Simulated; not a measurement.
`FB[SiH2]S` + `FC1C=N1` → `FBC1(F)C=N1` + `[SiH3]S` at 600 K and 1 bar (formal exchange of groups at a B–Si bond).

Program: an electronic-structure code. Geometries: PBE0-D4/def2-TZVP. ΔE: electronic, gas phase. CCSD(T)/CBS adds triple-zeta CCSD(T) − MP2 to the extrapolated MP2 energy (def2 sets, frozen cores). One conformer a species, not always the lowest.

| species | CCSD(T)/CBS energy (Eh) | H − E (kJ/mol) | S (J/(mol·K)) |
| --- | --- | --- | --- |
| `FB[SiH2]S` | -813.90074 | 164.0 | 420.4 |
| `FC1C=N1` | -231.70883 | 133.2 | 312.7 |
| `FBC1(F)C=N1` | -356.35270 | 164.4 | 394.3 |
| `[SiH3]S` | -689.27336 | 126.3 | 326.2 |

H − E and S are ideal-gas, rigid-rotor, harmonic terms from PBE0-D4/def2-TZVP, for one conformer and one mirror image of each species. 1 Eh = 2625.50 kJ/mol, R = 8.31446 J/(mol·K).

Problem. By hand: ΔE, ΔH, ΔS and ΔG.

Solution. ΔE = (-356.35270) + (-689.27336) − (-813.90074) − (-231.70883) = -0.01649 Eh = -43.3 kJ/mol. Δ(H − E) = 164.4 + 126.3 − 164.0 − 133.2 = -6.5, so ΔH = -49.8 kJ/mol. ΔS = 394.3 + 326.2 − 420.4 − 312.7 = -12.6 J/(mol·K). ΔG = -49.8 − 600 × (-12.6)/1000 = -42.2 kJ/mol.

Problem. By hand: the equilibrium constant, and the temperature at which ΔG would vanish if ΔH and ΔS stayed fixed.

Solution. log₁₀ K = −ΔG/(RT ln 10) = 3.7. ΔG = 0 at ΔH/ΔS = 3952 K, far beyond where these terms or the molecules hold.

The number of gas molecules stays the same, so ΔS is small and ΔH decides. A doubt of 5 kJ/mol in ΔE shifts log₁₀ K by 0.4 here. Other conformers and mirror images would add mixing entropy, several J/(mol·K) or more a flexible species. Modes under 60 cm⁻¹, often nearly free rotors, make the harmonic entropy too high. These are equilibria of isolated gas molecules and say nothing of rates. Largest T1 diagnostic: 0.014 (customary marks: 0.02 for closed shells, 0.045 for open ones).

Wall times of runs on species here (6 to 8 atoms): PBE0-D4/def2-TZVP relaxation (4 runs), 7.5 to 39 s each; PBE0-D4/def2-TZVP vibrational analysis (4 runs), 28 s to 1.9 min each. They ran on 2 threads of Arm Neoverse V1 or Intel Xeon 6975P-C (where recorded). Some hosts were shared, so the times are rough. The program was a development build.
